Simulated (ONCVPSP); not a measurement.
# u(r) = r·R(r): atom against pseudo-atom (francium)

Columns: radius, all-electron u(r) and pseudo u(r) of the 6s shell (level -29.21 eV) of francium in the configuration [Xe] 4f14 5d10 6s2 6p6 6d1; LDA (Perdew-Wang 92), scalar-relativistic, ONCV scheme, ONCVPSP 4.0.1.

| r (bohr) | all-electron | pseudo |
| --- | --- | --- |
| 0.200 | 0.1257 | 0.0999 |
| 0.400 | -0.0224 | 0.2118 |
| 0.600 | -0.4872 | 0.3408 |
| 0.800 | -0.2009 | 0.4812 |
| 1.000 | 0.2977 | 0.6174 |
| 1.200 | 0.6721 | 0.7297 |
| 1.400 | 0.8600 | 0.8006 |
| 1.600 | 0.9018 | 0.8212 |
| 1.800 | 0.8537 | 0.7929 |
| 2.000 | 0.7600 | 0.7259 |
| 2.200 | 0.6500 | 0.6352 |
| 2.400 | 0.5408 | 0.5361 |
| 2.600 | 0.4410 | 0.4401 |
| 2.800 | 0.3544 | 0.3543 |
| 3.000 | 0.2815 | 0.2815 |
| 3.200 | 0.2216 | 0.2216 |
| 3.400 | 0.1732 | 0.1732 |
| 3.600 | 0.1346 | 0.1346 |
| 3.800 | 0.1041 | 0.1041 |
| 4.000 | 0.0802 | 0.0802 |
| 4.200 | 0.0616 | 0.0616 |
| 4.400 | 0.0472 | 0.0472 |
| 4.600 | 0.0360 | 0.0360 |
| 4.800 | 0.0275 | 0.0275 |
| 5.000 | 0.0209 | 0.0209 |
| 5.200 | 0.0159 | 0.0159 |

Q: How many radial nodes do the two functions have?

A: The all-electron 6s function has n − l − 1 = 5 (the table is too coarse to show those close to the nucleus); the pseudo-wave has 0, since the states of the same l below it are removed with the core.

Q: At about which radius was the pseudo-wave matched?

A: 3.00 bohr, where the columns begin to agree (steps of 0.20 bohr).

Q: Is the pseudo-wave norm-conserving?

A: Yes: the ONCV scheme keeps the norm inside the radius equal to the all-electron one, which fixes the energy derivative of the logarithmic derivative at the level.

The ONCVPSP run behind this took 5.7 s of wall time on one thread (processor not recorded).
